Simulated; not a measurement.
Reactions of `OB(F)Br`.

Computed with an electronic-structure code on PBE0-D4/def2-TZVP structures; ΔE is electronic, products minus reactants. CCSD(T)/CBS adds triple-zeta CCSD(T) − MP2 to the extrapolated MP2 energy (def2 sets, frozen cores). This one scheme is used for every species. DFT in def2-TZVPP. Elements past krypton have def2 core potentials. For Br, Sn, W outer-core shells are correlated without core-valence functions, which leaves a few kJ/mol of doubt a bond. Scalar relativity is left out up to krypton. One conformer a species, not always the lowest.

```
                                                                                   reaction  ωB97X-V (eV)  B2PLYP (eV)  MP2/CBS(def2) (eV)
                                                           `OB(F)Br` + NH₃ → `NB(O)F` + HBr         -0.26        -0.27               -0.19
                                                       `OB(F)Br` + CH₃OH → `COB(O)Br` + H–F          0.09         0.10               -0.04
                `OB(F)Br` + `C[O][W]([F])(=[S])=[S]` → `COB(O)Br` + `[F][W]([F])(=[S])=[S]`          0.08         0.13                0.16
                                                         `OB(F)Br` + `BC` → `BCB(O)F` + HBr          0.56         0.59                0.61
                                                              `OB(F)Br` + H₂ → `FBBr` + H₂O          1.20         1.19                1.19
`OB(F)Br` + `CC1=CC(C)=[O+][Sn-]([Cl])[O]1` → `CC1=CC(C)=[O+][B-](O)(F)O1` + `[Cl][Sn][Br]`         -0.46        -0.47               -0.35
                                                    `OB(F)Br` + `BCBF` → `FBBr` + `BCB(O)F`         -0.06        -0.07               -0.07
                                                           `OB(F)Br` + H₂O → `OB(O)F` + HBr         -0.59        -0.61               -0.48
```

Task: Give the CCSD(T)/CBS values in the same order. (An estimate is asked.)

Result: the program gave: -0.23, 0.01, 0.12, 0.56, 1.15, -0.41, -0.08, -0.54 eV.

Largest T1 diagnostic: 0.022, for `[F][W]([F])(=[S])=[S]`.

Wall times of runs on species here (2 to 18 atoms): PBE0-D4/def2-TZVPP single point (19 runs), 0.05 to 6 s each on 2 to 8 threads, plus one NVIDIA H100 GPU for 2 of the runs; PBE0-D4/def2-TZVP vibrational analysis (17 runs), 0.15 s to 2.1 min each on 2 to 8 threads. They ran on various AMD EPYC, Arm Neoverse and Intel Xeon processors (where recorded). Some hosts and some GPUs were shared with other jobs. The program was a development build.
